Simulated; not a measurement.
Total energies of cis-Ni(SCN)2(PH3)2 (C₂H₆N₂NiP₂S₂) from the program at r2SCAN-D4/def2-TZVP, gas phase (1 Eh = 27.2114 eV = 2625.5 kJ/mol). The reference geometry is relaxed at PBE-D4/def2-SVP.

```tsv
state	geometry	energy (Eh)
charge 0 singlet	reference	-3176.71141
charge 1 doublet	reference	-3176.40799
charge 0 triplet	relaxed at PBE-D4/def2-SVP	-3176.70496
```

Problem. Work out the vertical ionisation energy to the doublet.

Solution. E(charge 1 doublet) − E(charge 0 singlet) = -3176.40799 − (-3176.71141) = 0.30342 Eh = 8.26 eV. For comparison, −ε of the highest occupied level is 6.00 eV at this level, 2.26 eV less.

Problem. Which of the charge 0 states is lowest, and how far above it are the others?

Solution. The singlet. triplet: -3176.70496 − (-3176.71141) = 0.00645 Eh = 16.9 kJ/mol. The triplet differs in its bonds from the reference.

Cost: 3 timed runs behind this (r2SCAN-D4/def2-TZVP single point; inputs of 15 atoms) took 21 s to 1.7 min of wall time each, on 4 threads of Intel Xeon Platinum 8259CL. The hosts were shared, and the program was a development build.
